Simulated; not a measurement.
The structure below was handed to an optimiser as a first guess. [SiBr2]+ (intended: bonds Si1–Br2, Si1–Br3), all coordinates scaled by 0.88.

```xyz
3

Si     0.0000     0.0000     0.8523
Br     0.8423    -1.2708    -0.4261
Br    -0.8423     1.2708    -0.4261
```
Charge +1, spin multiplicity 2.

### Question
What does the optimisation end at, by PBE0/def2-TZVP, unrestricted?

### Answer
After 5 energy evaluations the energy has fallen by 24.1 kcal/mol and the intended bonds are there. The end point (C2v): minimum.

Final geometry:
```xyz
3

Si     0.0000     0.0000     0.6736
Br     1.0346    -1.5609    -0.3368
Br    -1.0346     1.5609    -0.3368
```

At the end point <S²> = 0.76. Bonds are judged by distance (1.2 times the sum of covalent radii, 1.32 for bridging hydrogen, 1.5 where pieces are held stiffly; atoms across a flat four-ring of two O, N, S or halogen bridges, and doubly bridged s-block atoms, are not joined).
